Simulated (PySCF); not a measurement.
Induced dipoles and field energies

C6H11NO2.
SMILES with atom numbers: `[CH3:1][O:2][C@@H:3]1[CH:4]=[N:5][C@@H:6]([O:7][CH3:8])[CH2:9]1` (hydrogens: H10, H11, H12 on C1; H13 on C3; H14 on C4; H15 on C6; H16, H17, H18 on C8; H19, H20 on C9)

Geometry (PBE0-D3(BJ)/def2-SVP, Å), atoms numbered from 1 in this order:
```xyz
20
C6H11NO2 angstrom
C     -2.2547    0.2536   -1.1288
O     -1.5906   -0.3486   -0.0594
C     -0.2335   -0.5730   -0.2933
C      0.3710   -1.3734    0.8353
N      1.5168   -1.0075    1.2351
C      1.9388    0.1344    0.4092
O      2.8312   -0.2864   -0.5776
C      4.0579   -0.7475   -0.0820
C      0.6740    0.6590   -0.2703
H     -2.1767   -0.3522   -2.0534
H     -1.8652    1.2653   -1.3512
H     -3.3153    0.3437   -0.8567
H     -0.0987   -1.1450   -1.2381
H     -0.1499   -2.2385    1.2683
H      2.4303    0.8814    1.0636
H      4.6857   -1.0039   -0.9463
H      3.9359   -1.6378    0.5574
H      4.5731    0.0334    0.5107
H      0.1925    1.4163    0.3670
H      0.9033    1.0966   -1.2501
```

Level: PBE0/def2-SVPD (PySCF); nuclei fixed, core orbitals frozen in the response. Permanent dipole (-0.620, 0.830, -1.414) D (1 au = 2.5417 D). Static polarisability (au):

```
x   106.73  -0.24   6.44
y    -0.24  76.97  -3.24
z     6.44  -3.24  75.62
```

Only the terms in μ and α are kept: μ(F) = μ + αF and ΔE = −μ·F − ½ F·αF.

(1) What do fields of 0.154 V/Å (0.003 au) along the six axis directions do?

(2) For the field (0.0021, -0.0003, 0.0024) au, what is the induced dipole, and what angle does it make with the field?

(3) Which field along μ doubles the dipole in that direction (linear response)?

(4) What field makes μF equal to kT at 200 K?

(5) Induction energy −ᾱe²/2R⁴ of a unit charge at 6 Å, the molecule taken as a point?

## Answers

(1) 
```
field along  induced x (D)  induced y (D)  induced z (D)  total size (D)  −μ·F (kJ/mol)  −½F·αF (kJ/mol)
         +x          0.814         -0.002          0.049           1.608         +1.921           -1.261
         −x         -0.814          0.002         -0.049           2.211         -1.921           -1.261
         +y         -0.002          0.587         -0.025           2.113         -2.572           -0.909
         −y          0.002         -0.587          0.025           1.540         +2.572           -0.909
         +z          0.049         -0.025          0.577           1.294         +4.382           -0.893
         −z         -0.049          0.025         -0.577           2.267         -4.382           -0.893
```

(2) αF = (0.609, -0.080, 0.498) D, at 9.5° to the field. The polarisability along this direction, F·αF/F², is 95.81 au, against a mean of 86.44 au.

(3) The polarisability along the dipole is 86.04 au, so F = 0.6896 au / 86.04 au = 0.0080 au = 0.41 V/Å; higher-order terms are ignored.

(4) kT = 0.6334 × 10⁻³ Eh, so F = 0.000918 au = 4.72 MV/cm.

(5) R = 11.34 bohr, so the energy is −86.4/(2 × 11.34⁴) Eh = -6.87 kJ/mol. The charge–dipole term at its most favourable orientation, −μe/R², is -14.1 kJ/mol.

Geometry: PBE0-D3(BJ)/def2-SVP, one conformer, isolated molecule.

The TDDFT PBE0/def2-SVPD run behind this (20 atoms in its input) took 12 min of wall time on one thread of AMD EPYC 7R43, with a peak memory of 1 GiB. The host was shared with other jobs, which can slow a run.
